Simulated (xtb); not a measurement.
xtb input:

```bash
xtb mol.xyz --gfn 2 --sp --chrg -1 --uhf 0
```
mol.xyz:
```
17

C      2.63374915     0.00260165    -0.52504426
C      1.14168075     0.31489507    -0.63145777
C      0.29658534    -0.38935146     0.43612118
C     -1.19204730    -0.07325186     0.33044447
C     -1.61627854     1.04093550     1.04788325
C     -1.92059094    -0.91133522    -0.50797020
H      3.03066208     0.30758182     0.44875890
H      3.21766414     0.51515787    -1.29669235
H      2.81880605    -1.07166530    -0.62774749
H      0.76759569     0.02186269    -1.61597562
H      0.97811399     1.39235768    -0.54465482
H      0.45122721    -1.47153454     0.34661841
H      0.66680733    -0.09468878     1.42555719
H     -2.63923637     1.39938192     0.99577957
H     -0.92807053     1.59275152     1.67801403
H     -1.44915477    -1.75575468    -0.99785037
H     -2.97300578    -0.74241249    -0.71166741
```

Task: What final total energy does it print?

Result: -18.54903 Eh (GFN2-xTB).

It need not be the lowest isomer of its formula. Whether it binds its extra electron was not tested at this geometry.
